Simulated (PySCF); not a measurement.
# Substituent effects on chemical shifts

Parent skeleton `[SiH3:1][GeH2:2][GeH3:3]`; one hydrogen on atom 3 is replaced by X. Hydrogens on one atom are averaged.

Level of theory: PBE0-D3(BJ)/def2-SVP geometry, shieldings: GIAO PBE0/pcSseg-1, in PySCF (one averaged value for each set of equivalent atoms, one computed conformer, relativity neglected, no solvent model).

Chemical shifts δ = σref − σ; ²⁹Si (σ = 351.99 ppm) and ¹H (σ = 31.27 ppm) vs TMS; ⁷³Ge (σ = 1330.28 ppm) against GeMe4, all at this level.

Parent (X = H): Si1 -98.2, Ge2 -357.5, Ge3 -321.9, H(Si1) 3.74, H(Ge2) 3.49, H(Ge3) 3.67 ppm. Effects are Δδ = δ(X) − δ(H), positive for deshielding.

Question: Give Δδ (ppm) for X = CH2OCH3, B(OMe)2, CH=NH, SH, ethynyl, CH2F, NMe2, N=CH2, CH=NMe.

Answer: 
```
      X                         SMILES   Si1    Ge2     Ge3  H(Si1)  H(Ge2)  H(Ge3)
CH2OCH3      CO[CH2][GeH2][GeH2][SiH3]  +3.4   -8.7  +122.2   -0.13   -0.11   +0.52
B(OMe)2    CO[B](OC)[GeH2][GeH2][SiH3]  +4.9   -5.3   -53.2   -0.01   -0.08   -0.21
  CH=NH  [H]/N=[CH]\[GeH2][GeH2][SiH3]  -0.5   -2.8  +106.0   +0.00   +0.04   +0.44
     SH         [SiH3][GeH2][GeH2][SH]  -5.4  +16.4  +182.5   -0.07   +0.04   +1.08
ethynyl        C#[C][GeH2][GeH2][SiH3]  -2.5   +7.1   +58.2   +0.07   +0.03   +0.75
   CH2F       F[CH2][GeH2][GeH2][SiH3]  -1.4   -3.6  +103.0   +0.06   +0.02   +0.46
   NMe2      C[N](C)[GeH2][GeH2][SiH3]  -3.2  -41.6  +242.5   -0.08   -0.04   +1.12
  N=CH2        C=[N][GeH2][GeH2][SiH3]  +0.6  -27.2  +215.3   +0.02   -0.05   +1.56
 CH=NMe    C/N=[CH]\[GeH2][GeH2][SiH3]  +2.9   +6.7   +28.6   -0.05   +0.06   +0.58
```

Question: Which position responds most, and to which substituents?

Answer: Ge3: from -53.2 ppm with B(OMe)2 to +242.5 ppm with NMe2.

Timing: 10 timed runs behind this (PBE0/pcSseg-1 NMR shielding; inputs of 11 to 21 atoms) took 16 s to 1.9 min of wall time each (median 51 s), on one thread of various Arm Neoverse processors (where recorded). Some hosts were shared with other jobs, which can slow a run.
